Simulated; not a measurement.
Dynamic dipole polarisability and lines of the rutherfordium ion Rf2+, [Rn] 5f14 7s2. Method: scalar-relativistic Kohn-Sham, exchange-only LDA, spin-unpolarised, spherical densities, finite nucleus; Fermi nuclear charge, rms radius of each element as measured or else 0.836 A^(1/3) + 0.57 fm; computed with a radial shooting solver on a logarithmic mesh with Libxc functionals. Time-dependent linear response with the Hartree and adiabatic exchange-only LDA kernel, continuum included through the Sternheimer equations, no spin-orbit coupling, so fine structure and intercombination lines are absent. Lines are the poles of the dipole polarisability below minus the highest occupied eigenvalue, found on a grid refined at the orbital gaps; the lowest seven at most are given, and weak or close lines can be missed. The first line takes the name of the lowest orbital gap if no other gap lies below it; otherwise a line is named after a gap within 0.6 % of it, if that gap stands alone.

photon energy (eV)  alpha (bohr^3)
0                            28.02
0.320                        28.05
2.242                        29.79
4.164                        35.52
6.086                        53.26
8.007                        245.3
9.929                       -52.73
11.851                      -17.00
13.773                      -5.688
15.695                      -2.417
17.616                       4.329

Lines (eV, oscillator strength): 8.419 (147.3 nm, 7s-7p), f = 2.19; 14.460 (85.74 nm, 7s-8p), f = 0.0395; 16.602 (74.68 nm, 7s-9p), f = 0.00220. Higher lines, where found, are left out when the end of the mesh affects them. Those listed give 82 % of the static polarisability (sum of f/w^2). Orbital energy gaps for comparison: 7s-7p 7.499 eV; 7s-8p 14.443 eV; 7s-9p 16.606 eV; 5f-6d 17.500 eV. At laser wavelengths: 1550 nm 28.23, 1064 nm 28.47, 780 nm 28.88, 532 nm 29.95, 355 nm 32.84, 266 nm 38.25, 193 nm 60.14 bohr^3.

Cost: the calculation behind this took 8.4 s of wall time on one thread (processor not recorded).
